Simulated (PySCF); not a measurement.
**Unknown compound**

Molecular formula: C6H4F2. Simulated spectra:

¹H NMR (400 MHz, computed): δ 7.12 (m, 4H).

¹³C{¹H} NMR (computed): δ 165.8 (C, m), 121.8 (CH, m).

Calculated, not measured (PySCF): geometry: PBE0-D3(BJ)/def2-SVP, shielding tensors at PBE0/pcSseg-1 (GIAO), spin–spin couplings from B3LYP/pcJ-1 (spin–dipole term only in couplings to heteroatoms). Gas phase, no relativistic terms, rapidly exchanging positions averaged, a single conformation.

Scale: ¹H, ¹³C against TMS (reference shieldings calculated alike).

Task: Choose the structure that fits.
A. Fc1cccc(F)c1
B. Fc1ccccc1F
C. Fc1ccc(F)cc1

Result: C. 

- Rings plus π bonds: 4 (1 ring in the answer).
- 2 carbon signals for 6 carbons: some carbons are equivalent by symmetry or fast rotation.
- Carbon types of the structure: 2 × C, 4 × CH, which accounts for all hydrogens.
- δC 165.8: aromatic carbon bearing fluorine; σ withdrawal by the attached heteroatom moves it downfield of the ring CH carbons.
- δC 121.8: aromatic CH.
- δH 7.12: hydrogen on an aromatic CH; the ring current deshields protons in the ring plane.

The others: Fc1ccccc1F would give 3 carbon signals, not 2; Fc1cccc(F)c1 would give 4 carbon signals, not 2.

C–F couplings over four or more bonds (about 3 Hz to the para carbon of a fluoroarene) are left out. Common functionals overestimate the size of one-bond C–F couplings by tens of Hz; these are unscaled. Multiplet labels drop couplings under 1 Hz and merge nearly equal ones. Couplings among chemically equivalent protons are left out too, so labels in AA′BB′ or AA′XX′ sets are apparent multiplicities. Shifts are as computed. Against solution values, carbons near 30 ppm lie about +2 ppm off and those near 130 ppm about +5 ppm. Of 1211 compounds with measured shifts, 218 miss one by over three times the rms of a fit or turn the order of signals round; such compounds aren't used in these exercises.

Wall-clock times with 12 atoms in the input: PBE0/pcSseg-1 NMR shielding (3 runs), 12 to 15 s each; B3LYP/pcJ-1 indirect spin-spin coupling, 43 s. They ran on one thread (processor not recorded). This isn't a like-for-like benchmark.
